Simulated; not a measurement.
Values are calculated unless marked as measured or tabulated.
All-electron atom: Cr III in [Ar] 3d(3/2: 3, 5/2: 0) 4p(1/2: 1, 3/2: 0) (not the ground configuration). Code: a radial shooting solver on a logarithmic mesh with Libxc functionals. Model: Dirac Kohn-Sham, relativistic LDA (MacDonald-Vosko exchange, VWN5 correlation), spin-unpolarised, spherical densities, finite nucleus; Fermi nuclear charge, rms radius 3.6452 fm.

Radial electron density D(r) = 4 pi r^2 rho(r):

```
   r/bohr * D(r) (the largest magnitude, 31.3, reaches the edge; | marks zero)
 0.002389 |*
 0.002715 |*
  0.00311 | *
 0.003563 | *
 0.004083 |  *
  0.00464 |   *
 0.005316 |    *
 0.006091 |     *
 0.006978 |       *
 0.007931 |        *
 0.009086 |           *
  0.01041 |             *
  0.01193 |                *
  0.01355 |                   *
  0.01553 |                       *
  0.01779 |                            *
  0.02038 |                                *
  0.02317 |                                    *
  0.02654 |                                         *
  0.03041 |                                            *
  0.03484 |                                               *
   0.0396 |                                                 *
  0.04537 |                                                 *
  0.05197 |                                                *
  0.05955 |                                              *
  0.06768 |                                           *
  0.07754 |                                        *
  0.08883 |                                      *
   0.1018 |                                      *
   0.1157 |                                       *
   0.1325 |                                           *
   0.1518 |                                                *
   0.1739 |                                                    *
   0.1977 |                                                      *
   0.2265 |                                                     *
   0.2595 |                                                *
   0.2973 |                                        *
   0.3379 |                               *
   0.3871 |                       *
   0.4435 |                  *
   0.5081 |                 *
   0.5775 |                  *
   0.6617 |                     *
    0.758 |                      *
   0.8685 |                     *
   0.9871 |                  *
    1.131 |             *
    1.296 |         *
    1.484 |     *
    1.687 |   *
    1.933 | *
    2.214 | *
    2.537 |*
    2.883 |*
    3.304 |*
    3.785 *
    4.336 *
    4.928 *
    5.646 *
    6.469 *
    7.411 *
    8.423 *
```

D(r) has 3 maxima, at r = 0.0443, 0.204, 0.764 bohr, and minima at 0.0986, 0.500 bohr, inside which lie 2.14, 10.56 electrons.

Cost: the run behind this needed 0.06 s (wall time) on one thread (processor not recorded).
